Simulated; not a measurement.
Input:

Input:
```yaml
crystal:
  periodic: [false, false, false]
  atoms:
    - {symbol: B, position_ang: [0.01827732, -0.01967071, 0.02476731]}
    - {symbol: F, position_ang: [1.23929023, -0.49341957, -0.23190531]}
    - {symbol: F, position_ang: [-0.51025756, -0.29119197, 1.21980641]}
    - {symbol: N, position_ang: [-0.67924097, 0.73102389, -0.92042913]}
    - {symbol: H, position_ang: [-1.59871957, 1.09644554, -0.74685486]}
    - {symbol: H, position_ang: [-0.29927426, 0.94624460, -1.82508776]}
basis:
  gaussian:
    orbitals: def2-TZVPD
hamiltonian:
  xc: {name: wB97X}
```

Q: What final total energy does it print?

A: -280.72603 Eh (wB97X/def2-TZVPD). The basis has 172 functions.
